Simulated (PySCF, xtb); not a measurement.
C5H9N, SMILES C#CCCNC.

Geometry optimised at B3LYP-D3(BJ)/def2-SVP. The values are those of a single conformer.

Calculation: C-PCM-B3LYP/def2-SVP (PySCF).

The values are the electrostatic part of the solvation free energy, E(continuum) − E(gas) at the gas-phase geometry, in a cavity of scaled van der Waals radii (PySCF's table); cavitation and dispersion terms are not included. In vacuum the orbital gap is 7.22 eV. The dipole moment in vacuum is 1.17 D.

Computed values in water (ε = 78.36), cyclohexanone (ε = 15.62), dimethylsulfoxide (ε = 46.83):
| solvent | ε | ΔG(elec) (kcal/mol) | dipole (D) | gap (eV) |
|---|---|---|---|---|
| water | 78.36 | -4.9 | 1.54 | 7.15 |
| cyclohexanone | 15.62 | -4.6 | 1.51 | 7.16 |
| dimethylsulfoxide | 46.83 | -4.8 | 1.53 | 7.15 |

For comparison, GFN2-xTB/ALPB(water) (xtb, at the GFN2-xTB geometry, all terms of that model) gives -2.3 kcal/mol.
